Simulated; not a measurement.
CoH(CO)4 (C4HCoO4). The state is a singlet with charge 0. Geometry relaxed at r2SCAN-D4/def2-SVP.

```xyz
10

Co   -0.0120    0.0636    0.0175
H    -0.2758    1.4615    0.4023
C     0.3072   -1.6309   -0.4486
O     0.5118   -2.7175   -0.7473
C    -0.3728    0.7516   -1.5795
O    -0.6149    1.2531   -2.5828
C    -1.3795   -0.1819    1.1236
O    -2.2649   -0.2769    1.8473
C     1.5555    0.4760    0.7434
O     2.5453    0.8014    1.2241
```

(1) Estimate the harmonic wavenumbers at RKS r2SCAN-D4/def2-SVP (unscaled). Is this a minimum?

## Answers

(1) 71, 71, 95, 96, 106, 329, 330, 352, 436, 436, 452, 500, 533, 533, 580, 582, 582, 710, 710, 2027, 2116, 2116, 2136, 2196 cm⁻¹. Yes, no mode is imaginary beyond noise. Zero-point energy 108.2 kJ/mol. It took 2.5 min on 4 threads of Arm Neoverse V2 on a shared host.
